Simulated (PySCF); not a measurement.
# Ionisation energy along the 16-electron series

Calculated with PySCF 2.14 and a two-component X2C-1e Hamiltonian (Gaussian nucleus, no Breit or QED terms), each ion in its own even-tempered basis scaled to its charge; GMP2 freezes 1s2 and drops the highest virtual spinors. Values in eV. NIST values: (m) measured, (s) semi-empirical, (t) theoretical.

```json
{"ion": "Bk⁸¹⁺", "configuration": "[Ne] 3s2 3p4", "GHF (spin-free)": "11717.9", "GMP2 (spin-free)": "11719.5", "GHF (screened spin-orbit)": "11383.6", "GMP2 (screened spin-orbit)": "11384.4", "NIST": "11380 ± 160 (t)"}
{"ion": "Cf⁸²⁺", "configuration": "[Ne] 3s2 3p4", "GHF (spin-free)": "12012.2", "GMP2 (spin-free)": "12013.8", "GHF (screened spin-orbit)": "11660.7", "GMP2 (screened spin-orbit)": "11661.6", "NIST": "11650 ± 170 (t)"}
{"ion": "Es⁸³⁺", "configuration": "[Ne] 3s2 3p4", "GHF (spin-free)": "12310.7", "GMP2 (spin-free)": "12312.2", "GHF (screened spin-orbit)": "11941.5", "GMP2 (screened spin-orbit)": "11942.3", "NIST": "11930 ± 190 (t)"}
```

Between Z = 97 and Z = 99 the GMP2 (screened spin-orbit) value grows as Z to the power 2.34.
